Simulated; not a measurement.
`C[SiH2]BBr` + `F/C=C(\F)Cl` → `C[SiH2]BCl` + `F/C=C(\F)Br`  (formal exchange of groups at a B–Br bond)

Program: an electronic-structure code. Geometries: PBE0-D4/def2-TZVP. ΔE: electronic, gas phase. CCSD(T)/CBS adds triple-zeta CCSD(T) − MP2 to the extrapolated MP2 energy (def2 sets, frozen cores). Double bonds are as drawn, so ΔE can hold a change between cis and trans. Functionals use def2-TZVPP. B3LYP here is the variant with VWN-RPA as its local correlation; programs differ in this. For Br outer-core shells are correlated without core-valence functions, which leaves a few kJ/mol of doubt a bond. Scalar relativity is left out up to krypton. Each species was taken in one conformer, which may not be the lowest.

Task: Is it downhill or uphill in electronic energy at CCSD(T)/CBS, and by how much? (An estimate is asked.)

Result: The calculation gave: Downhill: ΔE = -0.06 eV.

Task: What do these levels give: PBE-D4, B3LYP-D4, ωB97M-V, r2SCAN, B3LYP, MP2/def2-TZVPP, CCSD/def2-TZVPP, CCSD(T)/def2-TZVPP, MP2/def2-QZVPP, SCS-MP2/def2-QZVPP, HF/CBS(def2), MP2/CBS(def2)? (Best estimate.)

Result: the program gave: PBE-D4 -0.08, B3LYP-D4 -0.10, ωB97M-V -0.09, r2SCAN -0.07, B3LYP -0.10, MP2/def2-TZVPP -0.09, CCSD/def2-TZVPP -0.08, CCSD(T)/def2-TZVPP -0.08, MP2/def2-QZVPP -0.07, SCS-MP2/def2-QZVPP -0.09, HF/CBS(def2) -0.07, MP2/CBS(def2) -0.06 eV.

Largest T1 diagnostic among the species: 0.012.

Wall-clock times of runs on species here (6 to 10 atoms): PBE-D4/def2-TZVPP single point (4 runs), 0.85 to 4.7 s each on 2 to 4 threads; PBE0-D4/def2-TZVP vibrational analysis (2 runs), 32 to 98 s each on 2 threads. They ran on Intel Xeon Platinum 8581C or Intel Xeon at 2.6 GHz (where recorded). Some hosts were shared, so the times are rough. The program was a development build.
